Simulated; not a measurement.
Consider the redistribution: `NB([SiH3])CF` + `C[CH2][GeH2][Cl]` → `NBCF` + `C[CH2][GeH]([SiH3])[Cl]`.

Program: an electronic-structure code. Geometries: PBE0-D4/def2-TZVP. ΔE: electronic, gas phase. CCSD(T)/CBS is the MP2 limit (def2-TZVPP, def2-QZVPP) plus CCSD(T) − MP2 in def2-TZVPP, frozen cores. DFT in def2-TZVPP. B3LYP here is the variant with VWN-RPA as its local correlation; programs differ in this. For Ge outer-core shells are correlated without core-valence functions, which leaves a few kJ/mol of doubt a bond. Scalar relativity is left out up to krypton. One conformer a species, not always the lowest.

| level | ΔE (kJ/mol) | difference from CCSD(T)/CBS |
| --- | --- | --- |
| PBE-D4 | -33.9 | 1.3 |
| r2SCAN-D4 | -34.0 | 1.2 |
| PBE0-D4 | -34.7 | 0.5 |
| B3LYP-D4 | -37.2 | -2.0 |
| ωB97X-V | -32.6 | 2.6 |
| ωB97M-V | -35.0 | 0.2 |
| B2PLYP | -35.0 | 0.2 |
| PBE | -32.1 | 3.1 |
| r2SCAN | -33.4 | 1.8 |
| PBE0 | -32.8 | 2.4 |
| B3LYP | -34.3 | 0.9 |
| HF/def2-TZVPP | -34.4 | 0.8 |
| MP2/def2-TZVPP | -36.9 | -1.7 |
| SCS-MP2/def2-TZVPP | -35.4 | -0.2 |
| CCSD/def2-TZVPP | -34.0 | 1.2 |
| CCSD(T)/def2-TZVPP | -33.7 | 1.5 |
| HF/def2-QZVPP | -34.0 | 1.2 |
| MP2/def2-QZVPP | -37.6 | -2.4 |
| SCS-MP2/def2-QZVPP | -35.7 | -0.5 |
| HF/CBS(def2) | -33.9 | 1.3 |
| MP2/CBS(def2) | -38.4 | -3.2 |
| CCSD/CBS(def2) | -35.5 | -0.3 |
| CCSD(T)/CBS | -35.2 | 0 |

Largest T1 diagnostic among the species: 0.013.

CCSD(T)/CBS has its own doubt, a few kJ/mol and more with outer-core shells, so smaller differences from it don't rank the levels.

Wall-clock times of runs on species here (9 to 14 atoms): PBE-D4/def2-TZVPP single point (4 runs), 2.2 to 8 s each; PBE0-D4/def2-TZVP vibrational analysis (2 runs), 1.7 to 2.3 min each. They ran on 2 to 4 threads of Arm Neoverse V1 or Arm Neoverse V2 (where recorded). Some hosts were shared, and the program was a development build.
